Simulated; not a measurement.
Basis-set extrapolation for C₄H₉B, SMILES `C=C(C)BC` (PBE0-D4/def2-TZVP geometry, frozen core). Multiplicity 1, RHF reference.

|  | def2-TZVPP | def2-QZVPP |
| --- | --- | --- |
| HF | -181.445670 | -181.454144 |
| MP2 correlation | -0.777591 | -0.826205 |
| CCSD(T) correlation | -0.866023 | not run |

Energies in hartree. Use E(X) = E(∞) + A·exp(−7.88·√X) for Hartree–Fock and E(X) = E(∞) + B·X^(−2.97) for correlation, with X = 3 and 4, and add CCSD(T) minus MP2 of the smaller set to the MP2 limit.

Question: What is the CCSD(T) energy at the basis-set limit?

Answer: HF limit: -181.454144 + (-0.008474) × 0.13774 = -181.45531. MP2 limit: -0.826205 + (-0.048614) × 0.74074 = -0.86222. Higher-order term: -0.866023 − (-0.777591) = -0.08843. Total: -182.40596 hartree, 59.2 kcal/mol below CCSD(T)/def2-TZVPP.

Wall times of runs on this molecule (14 atoms): PBE0-D4/def2-TZVPP single point, 2.5 s; CCSD(T)/def2-TZVPP single point, 3 min. They ran on 4 threads of Arm Neoverse V2. The hosts were shared, so the times are rough. The program was a development build.
